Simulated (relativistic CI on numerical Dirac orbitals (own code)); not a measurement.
**Forbidden lines of Pa XII**

Method of calculation: Dirac-Coulomb-Breit CI, orbitals from a KLI potential per configuration, QED by a radiative potential, unscaled Slater integrals (own radial code, finite nucleus).

Configuration list (outside the closed core [Xe] 4f14): 5d10.6s2, 5d10.6s.6p, 5d10.6s.5f, 5d10.6s.6d, 5d10.6s.6f, 5d9.6s2.5f, 5d10.6p.6d, 5d10.6s.6g, 5d10.5f.6d, 5d10.6s.7s, 5d10.6p2, 5d9.5f.6p2, 5d10.5f2, 5d9.5f3, 5d10.5f.6p, 5d9.5f2.6p. Double excitations out of closed p, d and f shells are left out; levels of such configurations are missing from the list, as are those of other unlisted configurations, and high levels can miss mixing partners.

```csv
λ vac (nm),Lower,Upper,Type,A (s⁻¹),E lower (cm⁻¹),E upper (cm⁻¹)
15.499,5d10.5f2 3H_5 [32],5d9.5f2.6p 5L°_8 [183],E3,2.22e+01,596439,1241636
15.631,5d10.5f2 3H_6 [34],5d9.5f2.6p 5L°_8 [183],M2,2.46e+01,601871,1241636
21.992,5d9.6s2.5f 3H°_6 [59],5d9.5f2.6p 5I°_8 [195],E2,6.06e+03,791491,1246201
22.215,5d9.6s2.5f 3H°_6 [59],5d9.5f2.6p 5L°_8 [183],E2,1.18e+02,791491,1241636
22.671,5d9.6s2.5f 3H°_6 [59],5d9.5f.6p2 3K°_8 [157],E2,1.34e+04,791491,1232583
23.829,5d10.5f.6d 3H°_6 [85],5d9.5f2.6p 5I°_8 [195],E2,4.27e+02,826540,1246201
24.628,5d10.5f.6d 3H°_6 [85],5d9.5f.6p2 3K°_8 [157],E2,1.18e+03,826540,1232583
65.622,5d10.6s.6p 3P°_1 [3],5d10.6s.5f 1F°_3 [9],E2,3.99e+02,149210,301599
68.504,5d10.6s.6p 3P°_0 [2],5d10.6s.5f 3F°_2 [6],E2,2.43e+03,137773,283749
68.663,5d10.5f.6p 3G_4 [16],5d10.5f2 1I_6 [39],E2,2.05e+03,475193,620833
73.133,5d10.6s.6p 3P°_1 [3],5d10.6s.5f 3F°_3 [7],E2,2.44e+03,149210,285947
74.328,5d10.6s.6p 3P°_1 [3],5d10.6s.5f 3F°_2 [6],E2,1.30e+03,149210,283749
78.941,5d10.5f.6p 3G_4 [16],5d10.5f2 3H_6 [34],E2,4.86e+02,475193,601871
93.888,5d9.5f.6p2 3H°_6 [110],5d9.5f2.6p 5I°_8 [195],E2,3.93e+02,1139691,1246201
94.399,5d10.6s.6p 3P°_0 [2],5d10.6s.6p 3P°_2 [4],E2,7.92e+02,137773,243706
98.092,5d9.5f.6p2 3H°_6 [110],5d9.5f2.6p 5L°_8 [183],E2,4.02e+00,1139691,1241636
105.82,5d10.6s.6p 3P°_1 [3],5d10.6s.6p 3P°_2 [4],E2,8.25e+02,149210,243706
105.82,5d10.6s.6p 3P°_1 [3],5d10.6s.6p 3P°_2 [4],M1,8.67e+03,149210,243706
107.65,5d9.5f.6p2 3H°_6 [110],5d9.5f.6p2 3K°_8 [157],E2,3.03e+02,1139691,1232583
2121.5,5d10.6s.5f 3F°_3 [7],5d10.6s.5f 3F°_4 [8],M1,2.01e+00,285947,290660
```

Terms are leading LS components. Brackets give the number of a level in order of energy, since labels repeat. The list gives strong lines, with weight on those to low levels, among the lowest 200 of 1395 levels, so that lines to higher ones, which can be the strongest, are missing. Levels whose partners in the same complex of configurations lie outside the list can be far off, and so can their lines. Rates are taken at the computed energies, electric ones in the length gauge.

At this charge transitions that keep the count of f electrons are usually good to a few per cent. Levels and lines within the n = 5 or 6 shells can be off by up to 10 % or somewhat more, and those that change n by about 2 %, since core polarisation is missing. Levels that differ in their count of f electrons can be misplaced by several ten thousand cm⁻¹, since the correlation energy of f electrons is missing or only estimated; rates across such gaps can be off by orders of magnitude.

LS names give the leading component of a level, which can be under half, so a name can repeat, a term be missing and a line seem to break the LS rules.

Cost: the calculation behind this took 3.4 s on one thread of Arm Neoverse N1. The host was shared, so the time is rough.
